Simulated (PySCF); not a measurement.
CH3Be (SMILES [Be][CH3]), doublet, at a GFN2-xTB geometry (such geometries of metal compounds can be far from the true shape) (the spin is typed, not shown lowest).

Here is a job for PySCF.
```python
from pyscf import gto, scf, dft

mol = gto.M(
    atom='''
Be   -0.908177   -0.557779   -0.751705
C     0.303123    0.186171    0.250898
H     0.872687   -0.530367    0.845757
H    -0.107342    0.896662    0.970902
H     1.048623    0.747798   -0.315222
''',
    basis='6-31g**',
    charge=0,
    spin=1,
    verbose=5,
)

mf = dft.UKS(mol)
mf.xc = 'b3lyp'
mf.kernel()
mf.analyze()
```

Predict the total energy from B3LYP/6-31G** run with PySCF.

-54.5981 Eh

What is the computed <S^2> (B3LYP/6-31G**)?

0.751

Estimate the nuclear repulsion energy that B3LYP/6-31G** returns for this input.

19.5954 Eh

What is the computed HOMO energy (B3LYP/6-31G**)?

-5.05 eV

These values belong to the state on which the SCF converged, which isn't shown to be the lowest.
